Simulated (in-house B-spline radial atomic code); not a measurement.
# The astatine ion At⁶⁺: [Kr] (4d3/2)4 (4d5/2)5 4f14 5s2 5p6 5d10 6s1 (7g7/2)1 (an excited or competing configuration)

Level of theory: Dirac-Hartree-Fock, average of the jj configuration, Fermi nucleus of rms radius 5.53912 fm; calculated with a radial B-spline atomic code at the basis-set limit.

Effective charges: Z_r = [3n² - l(l+1)]/(2<r>) from the radius, Z_e = n√(-2ε) from the energy, and Slater's rules. Values are occupation-weighted means over j. An effective charge above Z reflects the relativistic contraction of the inner shells.

| shell | electrons | ε (eV) | <r> (bohr) | Z_r | Z_e | Slater |
| --- | --- | --- | --- | --- | --- | --- |
| 1s | 2 | -96499 | 0.01529 | 98.11 | 84.22 | 84.70 |
| 2s | 2 | -17743 | 0.06356 | 94.40 | 72.22 | 80.85 |
| 2p | 6 | -15301 | 0.0582 | 85.91 | 67.07 | 80.85 |
| 3s | 2 | -4486.9 | 0.165 | 81.81 | 54.48 | 73.75 |
| 3p | 6 | -3772.9 | 0.167 | 74.84 | 49.96 | 73.75 |
| 3d | 10 | -2988.9 | 0.153 | 68.65 | 44.46 | 63.85 |
| 4s | 2 | -1176.1 | 0.3619 | 66.31 | 37.19 | 57.25 |
| 4p | 6 | -934.06 | 0.3844 | 59.84 | 33.14 | 57.25 |
| 4d | 9 | -641.93 | 0.4038 | 52.01 | 27.48 | 46.20 |
| 4f | 14 | -326.05 | 0.4112 | 43.77 | 19.58 | 35.45 |
| 5s | 2 | -305.37 | 0.7858 | 47.72 | 23.69 | 28.20 |
| 5p | 6 | -230.66 | 0.8761 | 41.66 | 20.59 | 28.20 |
| 5d | 10 | -136.55 | 1.05 | 32.85 | 15.84 | 14.85 |
| 6s | 1 | -97.587 | 1.688 | 31.99 | 16.07 | 10.70 |
| 7g | 1 | -13.855 | 8.808 | 7.21 | 7.06 | - |

The least bound orbital is 7g7/2 at -13.86 eV, and it is also the most diffuse (<r> = 8.808 bohr). The part-filled 4d shell lies below the filled 5d shell in orbital energy.

For the 1s electron the small component carries 10.6 % of the norm, the zero-frequency Breit interaction raises the level by 388.3 eV, self-energy by 255.9 eV, and vacuum polarisation lowers it by 57.18 eV.

The run behind this needed 1.8 s of wall time on one thread (processor not recorded).
